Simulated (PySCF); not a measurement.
C₂H₃O, doublet, at a GFN2-xTB geometry.

PySCF was given this input:
```python
from pyscf import gto, scf, cc

mol = gto.Mole()
mol.atom = '''
    C     0.01087352    0.76232142   -0.35451736
    O     0.03604346    0.06301074    0.80368470
    C     0.04678985   -0.68289431   -0.41305190
    H    -0.76746590    1.46394712   -0.59035908
    H    -0.84981573   -1.26718433   -0.59441867
    H     0.98295372   -1.17741137   -0.63928419
'''
mol.basis = 'def2-sv(p)'
mol.spin = 1
mol.verbose = 4
mol.build()

mf = scf.UHF(mol)
mf = mf.density_fit(auxbasis='def2-universal-jkfit')
mf.kernel()

mycc = cc.CCSD(mf)
mycc.kernel()
print('E(CCSD) = %.10f' % mycc.e_tot)
mf.analyze()
```

Problem. Predict the total energy from DF-CCSD/def2-SV(P) (PySCF).

Solution. -152.5437 Eh

Problem. Give the SCF-reference HOMO energy at the level DF-CCSD/def2-SV(P).

Solution. -10.46 eV

Problem. Estimate the number of basis functions that DF-CCSD/def2-SV(P) returns for this input.

Solution. 48

Problem. What SCF-reference <S^2> does DF-CCSD/def2-SV(P) give?

Solution. 0.758

Problem. What nuclear repulsion energy does DF-CCSD/def2-SV(P) give?

Solution. 69.4291 Eh

These values belong to the state on which the SCF converged, which isn't shown to be the lowest.

Problem. Roughly what does it cost on one core?

Solution. about 16 core-seconds (a rough figure).
